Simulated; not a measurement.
Species: Se XXV. Configuration: 1s1.5 2s2 2p6 3s0.5 (fractional occupations, a model configuration).

Method: Dirac Kohn-Sham, RPBE, spin-unpolarised, spherical densities, finite nucleus; Fermi nuclear charge, rms radius 4.14 fm; computed with a radial shooting solver on a logarithmic mesh with Libxc functionals.

Energy parts (hartree):
part                       energy
total                 -1824.28127
kinetic                1872.91845
electron-nucleus      -3941.74786
Hartree                 294.35810
exchange-correlation    -49.80996

Orbitals (lengths in bohr, moments of r in powers of bohr):
1s1/2: occ. 1.5; eigenvalue (hartree) -508.5081; <r^4> 0.00001717; <1/r> 34.72; <r> 0.04384
2s1/2: occ. 2; eigenvalue (hartree) -99.97907; <r^4> 0.003050; <1/r> 7.927; <r> 0.1899
2p1/2: occ. 2; eigenvalue (hartree) -94.74432; <r^4> 0.002030; <1/r> 7.896; <r> 0.1623
2p3/2: occ. 4; eigenvalue (hartree) -93.06777; <r^4> 0.002177; <1/r> 7.653; <r> 0.1659
3s1/2: occ. 0.5; eigenvalue (hartree) -39.47293; <r^4> 0.08843; <1/r> 3.181; <r> 0.4657
3p1/2: occ. 0; eigenvalue (hartree) -37.71956; <r^4> 0.08026; <1/r> 3.134; <r> 0.4472
3p3/2: occ. 0; eigenvalue (hartree) -37.31594; <r^4> 0.08382; <1/r> 3.074; <r> 0.4525
4s1/2: occ. 0; eigenvalue (hartree) -21.04940; <r^4> 0.9549; <1/r> 1.724; <r> 0.8613

The highest occupied level is 3s1/2 at -1074.1 eV. Summed over all electrons, <r^2> = 0.4099 bohr^2, which gives a Langevin (diamagnetic) susceptibility term of -0.325 x 10^-6 cm^3/mol.

Cost: the calculation behind this took 0.04 s of wall time on one thread (processor not recorded).
